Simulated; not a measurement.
These are the eigenvalues of the occupied orbitals of an atom or ion with whole-number occupations (eV). Calculated with a radial shooting solver on a logarithmic mesh with Libxc functionals: Dirac Kohn-Sham, PBE, spin-unpolarised, spherical densities, finite nucleus; Fermi nuclear charge, rms radius of each element as measured or else 0.836 A^(1/3) + 0.57 fm.

| orbital | eigenvalue |
|---|---|
| 1s1/2 | -146291.5 |
| 2s1/2 | -28768.85 |
| 2p1/2 | -27895.13 |
| 2p3/2 | -21737.52 |
| 3s1/2 | -7863.037 |
| 3p1/2 | -7452.837 |
| 3p3/2 | -5999.026 |
| 3d3/2 | -5353.756 |
| 3d5/2 | -5076.707 |
| 4s1/2 | -2484.577 |
| 4p1/2 | -2292.304 |
| 4p3/2 | -1893.443 |
| 4d3/2 | -1590.239 |
| 4d5/2 | -1519.581 |
| 4f5/2 | -1121.369 |
| 4f7/2 | -1101.452 |
| 5s1/2 | -952.1395 |
| 5p1/2 | -870.2787 |
| 5p3/2 | -758.0039 |
| 5d3/2 | -634.1474 |
| 5d5/2 | -615.7011 |
| 6s1/2 | -480.0110 |

Which element is it, and in what charge state? The configuration may be excited. Open shells, if any, fill j = l - 1/2 first.

Answer. Z = 101, mendelevium, charge +22: Md22+ in [Xe] 4f14 5d10 6s1. The list shows which subshells hold electrons but not how many an open one holds; the 1s level, -5376.1 hartree, gives Z - s = 103.7 by -(Z - s)^2/2, which with screening and relativity narrows Z to a few neighbours, and the depths of the outer levels then fix element, charge and occupations together.

Cost: the calculation behind this needed 0.15 s of wall time on one thread (processor not recorded).
